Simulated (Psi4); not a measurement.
H₆Al₂O₄, singlet, at the geometry of the source list; CAM-B3LYP/STO-3G in Psi4.

The Psi4 input:
```
memory 2 GB

molecule {
0 1
Al    1.26630000   -0.06190000   -0.02220000
Al   -1.27150000    0.06080000    0.02700000
H    -0.05730000    1.22750000    0.02390000
O     2.01580000   -0.00290000    1.43080000
H     2.37770000    0.03930000    2.30090000
O     1.95360000    0.01740000   -1.50510000
H     2.25900000    0.03590000   -2.39800000
H     0.05300000   -1.22380000   -0.00660000
O    -1.97770000   -0.03540000    1.49980000
H    -2.26760000   -0.07650000    2.39730000
O    -2.01000000    0.01600000   -1.43230000
H    -2.34130000    0.00360000   -2.31550000
}

set {
  basis sto-3g
  d_convergence 1e-8
}

energy('cam-b3lyp')
print_variables()
```

Task: What does Psi4 print? Leave out banner, timings and long lists.

Result: 
```
   => Loading Basis Set <=

    Name: STO-3G
    Role: ORBITAL
    Keyword: BASIS

         ---------------------------------------------------------
                                   SCF
               by Justin Turney, Rob Parrish, Andy Simmonett
                          and Daniel G. A. Smith
                              RKS Reference
         ---------------------------------------------------------

  ==> Geometry <==

    Molecular point group: c1
    Full point group: C1

    Geometry (in Angstrom), charge = 0, multiplicity = 1:

       Center              X                  Y                   Z               Mass
    ------------   -----------------  -----------------  -----------------  -----------------
         AL           1.269601299195    -0.061077287827    -0.022383576686    26.981538530000
         AL          -1.268198700805     0.061622712173     0.026816423314    26.981538530000
         H           -0.053998700805     1.228322712173     0.023716423314     1.007825032230
         O            2.019101299195    -0.002077287827     1.430616423314    15.994914619570
         H            2.381001299195     0.040122712173     2.300716423314     1.007825032230
         O            1.956901299195     0.018222712173    -1.505283576686    15.994914619570
         H            2.262301299195     0.036722712173    -2.398183576686     1.007825032230
         H            0.056301299195    -1.222977287827    -0.006783576686     1.007825032230
         O           -1.974398700805    -0.034577287827     1.499616423314    15.994914619570
         H           -2.264298700805    -0.075677287827     2.397116423314     1.007825032230
         O           -2.006698700805     0.016822712173    -1.432483576686    15.994914619570
         H           -2.337998700805     0.004422712173    -2.315683576686     1.007825032230

  Running in c1 symmetry.

  Rotational constants: A =      0.10323  B =      0.04619  C =      0.03230 [cm^-1]
  Rotational constants: A =   3094.80874  B =   1384.65497  C =    968.46259 [MHz]
  Nuclear repulsion =  361.328572637017317

  Charge       = 0
  Multiplicity = 1
  Electrons    = 64
  Nalpha       = 32
  Nbeta        = 32

  ==> Algorithm <==

  SCF Algorithm Type is DF.
  DIIS enabled.
  MOM disabled.
  Fractional occupation disabled.
  Guess Type is SAD.
  Energy threshold   = 1.00e-06
  Density threshold  = 1.00e-08
  Integral threshold = 1.00e-12

  ==> Primary Basis <==

  Basis Set: STO-3G
    Blend: STO-3G
[...]
   @DF-RKS iter   5:  -779.11061713642209   -3.29446e-06   6.50767e-06 DIIS
   @DF-RKS iter   6:  -779.11061721051044   -7.40883e-08   2.37958e-06 DIIS
   @DF-RKS iter   7:  -779.11061722201089   -1.15004e-08   3.67674e-07 DIIS
   @DF-RKS iter   8:  -779.11061722257250   -5.61613e-10   1.38441e-07 DIIS
   @DF-RKS iter   9:  -779.11061722260445   -3.19460e-11   2.21781e-08 DIIS
   @DF-RKS iter  10:  -779.11061722260501   -5.68434e-13   4.21695e-09 DIIS
  Energy and wave function converged.

  ==> Post-Iterations <==

   Electrons on quadrature grid:
      Ntotal   =   63.9999224022 ; deviation = -7.760e-05

    Orbital Energies [Eh]
    ---------------------

    Doubly Occupied:

[...]
    Virtual:

[...]
    Final Occupation by Irrep:
              A
    DOCC [    32 ]
    NA   [    32 ]
    NB   [    32 ]

  @DF-RKS Final Energy:  -779.11061722260501

   => Energetics <=

    Nuclear Repulsion Energy =            361.3285726370173165
    One-Electron Energy =               -1808.9479384549808856
    Two-Electron Energy =                 724.2555577218880671
    DFT Exchange-Correlation Energy =     -55.7468091265294987
    Empirical Dispersion Energy =           0.0000000000000000
    VV10 Nonlocal Energy =                  0.0000000000000000
    Total Energy =                       -779.1106172226050148

Computation Completed

Properties will be evaluated at   0.000000,   0.000000,   0.000000 [a0]

Properties computed using the SCF density matrix

 Multipole Moments:

 ------------------------------------------------------------------------------------
     Multipole            Electronic (a.u.)      Nuclear  (a.u.)        Total (a.u.)
 ------------------------------------------------------------------------------------

 L = 1.  Multiply by 2.5417464519 to convert [e a0] to [Debye]
 Dipole X            :         -0.0095837            0.0392745            0.0296907
 Dipole Y            :         -0.0068845            0.0097389            0.0028543
 Dipole Z            :          0.0042547           -0.0033050            0.0009497
 Magnitude           :                                                    0.0298427

 ------------------------------------------------------------------------------------

  Variable Map:
  ----------------------------------------------------------------------------
[...]
  Array Variable Map:
  ----------------------------------------------------------------------------
[...]
[...]
```
